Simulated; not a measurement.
The numbers below are computed, except where a source is named.
Species: At. Configuration: [Hg] 6p5. Code: a radial shooting solver on a logarithmic mesh with Libxc functionals. Model: Dirac Kohn-Sham, LDA (Slater exchange, VWN5 correlation), spin-unpolarised, spherical densities, finite nucleus; open shells fill j = l - 1/2 first; Fermi nuclear charge, rms radius 5.5391 fm.

Spin-orbit splittings of the eigenvalues, e(l+1/2) - e(l-1/2), with zeta = 2 splitting/(2l+1) and mean radii in bohr:

[
 {"shell": "2p", "occ.": "6", "splitting (eV)": "2597", "zeta (eV)": "1731", "<r> j=l-1/2": "0.05198", "<r> j=l+1/2": "0.06127"},
 {"shell": "3p", "occ.": "6", "splitting (eV)": "585.3", "zeta (eV)": "390.2", "<r> j=l-1/2": "0.1560", "<r> j=l+1/2": "0.1729"},
 {"shell": "3d", "occ.": "10", "splitting (eV)": "123.2", "zeta (eV)": "49.28", "<r> j=l-1/2": "0.1498", "<r> j=l+1/2": "0.1549"},
 {"shell": "4p", "occ.": "6", "splitting (eV)": "146.4", "zeta (eV)": "97.62", "<r> j=l-1/2": "0.3634", "<r> j=l+1/2": "0.3986"},
 {"shell": "4d", "occ.": "10", "splitting (eV)": "27.31", "zeta (eV)": "10.93", "<r> j=l-1/2": "0.4002", "<r> j=l+1/2": "0.4113"},
 {"shell": "4f", "occ.": "14", "splitting (eV)": "6.499", "zeta (eV)": "1.857", "<r> j=l-1/2": "0.4150", "<r> j=l+1/2": "0.4209"},
 {"shell": "5p", "occ.": "6", "splitting (eV)": "30.07", "zeta (eV)": "20.05", "<r> j=l-1/2": "0.8340", "<r> j=l+1/2": "0.9206"},
 {"shell": "5d", "occ.": "10", "splitting (eV)": "3.935", "zeta (eV)": "1.574", "<r> j=l-1/2": "1.104", "<r> j=l+1/2": "1.141"},
 {"shell": "6p", "occ.": "5", "splitting (eV)": "2.995", "zeta (eV)": "1.997", "<r> j=l-1/2": "2.374", "<r> j=l+1/2": "2.764"}
]

Timing: the run behind this took 0.17 s (wall time) on one thread of Arm Neoverse V2. The host was shared with other jobs.
